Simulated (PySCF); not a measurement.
Question: Give a PBE0/6-31G* geometry of `CC[SiH2]C(=O)N(C)C`.

Answer: 
Z-matrix in Å and degrees, rows numbered from 1:
```
C 
C   1  1.5299
Si  2  1.8767  1  113.92
C   3  1.9322  2  106.60  1  -175.35
O   4  1.2297  3  115.84  2     0.89
N   4  1.3655  3  121.90  2  -179.11
C   6  1.4454  4  119.55  3  -179.83
C   6  1.4394  4  123.72  3    -0.90
H   1  1.0960  2  111.60  3    60.24
H   1  1.0961  2  111.27  3  -179.84
H   1  1.0962  2  111.68  3   -59.95
H   2  1.0971  1  110.85  3   121.57
H   2  1.0967  1  111.17  3  -121.57
H   3  1.4957  2  111.43  1    63.96
H   3  1.4956  2  111.35  1   -54.98
H   7  1.0976  6  110.69  4   118.80
H   7  1.0909  6  107.86  4    -1.06
H   7  1.0975  6  110.60  4  -120.94
H   8  1.0980  6  110.83  4   122.05
H   8  1.0985  6  111.03  4  -117.67
H   8  1.0930  6  110.61  4     2.32
```

Of the pairs four or more bonds apart, Si3···H21 is among the closest relative to their van der Waals radii: 2.59 Å, 78 % of the sum of Bondi's values. The C–Si distances run from 1.877 Å (C2–Si3, drawn single) to 1.932 Å (Si3–C4, drawn single), a spread of 0.055 Å. Si3 (SiH2 silicon) is tetrahedral (angles from 106.6° to 111.4°). N6 (nitrogen bound to a carbonyl carbon) is planar (angles 123.7°, 119.6° and 116.7°, sum 360.0°, 0.01 Å off the plane of its three neighbours).

Method: PBE0/6-31G* geometry optimisation, gas phase (PySCF 2.14.0).

Point group: near Cs, missed by 0.21 Å at most; the miss may be what the optimiser left on a soft mode. Not checked by PBE0/6-31G* frequencies. The numbers are those of one conformer (C1–C2–Si3–C4 -175°, C2–Si3–C4–O5 1°, Si3–C4–N6–C7 180°).

Hardware: one thread, Intel Xeon Platinum 8488C (x86_64), shared host with 96 logical CPUs at a one-minute load of 30. Cost: 41 s wall, 0.65 GiB resident at most. That covers the optimisation of the geometry.
